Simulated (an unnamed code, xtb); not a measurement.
One start, two levels: C2H11NSi2 (intended: SMILES C[C@H](N)[SiH2][SiH3]), bond Si5-H15 stretched by 0.9 A.

```xyz
16

C     -0.6762    -0.8093     2.0126
C     -0.7184    -0.4195     0.5367
N     -0.7791    -1.6216    -0.2946
Si     0.7771     0.6431     0.0955
Si     0.5991     1.3884    -2.0028
H      0.2364    -1.4033     2.2352
H     -0.6822     0.0998     2.6511
H     -1.5691    -1.4194     2.2661
H     -1.6326     0.1884     0.3611
H      0.1328    -2.1316    -0.2359
H     -0.9158    -1.3348    -1.2908
H      2.0058    -0.1527     0.2339
H      0.8390     1.7955     1.0066
H      0.5703     0.2447    -2.9264
H      2.4571     2.7703    -2.5091
H     -0.6440     2.1617    -2.1394
```
Charge 0, spin multiplicity 1.

With GFN2-xTB as run in xtb the first stationary point (minimum) lies 49.6 kcal/mol below the start; the intended bonds are there; point group C1.

Question: What does PBE0/def2-TZVP, restricted in the unnamed code give from the same start?

Answer: The same connectivity: the first stationary point (minimum) lies 59.4 kcal/mol below the start; the intended bonds are there; point group C1.
Bonds (Å): C1–C2 1.521, C1–H6 1.095, C1–H7 1.092, C1–H8 1.093, C2–N3 1.466, C2–Si4 1.909, C2–H9 1.096, N3–H10 1.014, N3–H11 1.013, Si4–Si5 2.345, Si4–H12 1.494, Si4–H13 1.494, Si5–H14 1.491, Si5–H15 1.488 (the first ones only); angles (°): C2–C1–H6 111.1, C2–C1–H7 111.5, C2–C1–H8 110.0, H6–C1–H7 107.6, H6–C1–H8 107.7, H7–C1–H8 108.8, C1–C2–N3 109.3, C1–C2–Si4 111.5, C1–C2–H9 108.0, N3–C2–Si4 112.8, N3–C2–H9 107.0, Si4–C2–H9 108.0, C2–N3–H10 110.5, C2–N3–H11 111.6 (the first ones only).  Bonds are judged by distance (1.2 times the sum of covalent radii, 1.32 for bridging hydrogen, 1.5 where pieces are held stiffly; atoms across a flat four-ring of two O, N, S or halogen bridges, and doubly bridged s-block atoms, are not joined).
